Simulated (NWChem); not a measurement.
|  | SMILES | formula | geometry optimised at |
|---|---|---|---|
| A | [F][Ti]([NH2])([F])[F] | TiNH2F3 | PBE0/def2-SVP |
| B | [CH3][Al]([NH2])[Cl] | CH5AlClN | PBE0/def2-SVP |
| C | [NH2][Ga]([Cl])[CH3] | CH5ClGaN | PBE0/def2-SVP |
| D | CB(N)Cl | CH5BClN | PBE0/def2-SVP |

Task: Rank by static isotropic polarisability, lowest first, as NWChem gives it at CAM-B3LYP/def2-SVPD. Flexible species stand in one conformer each, which need not be the lowest.

Result: A (42.5 bohr³), D (49.9 bohr³), B (59.7 bohr³), C (62.7 bohr³)
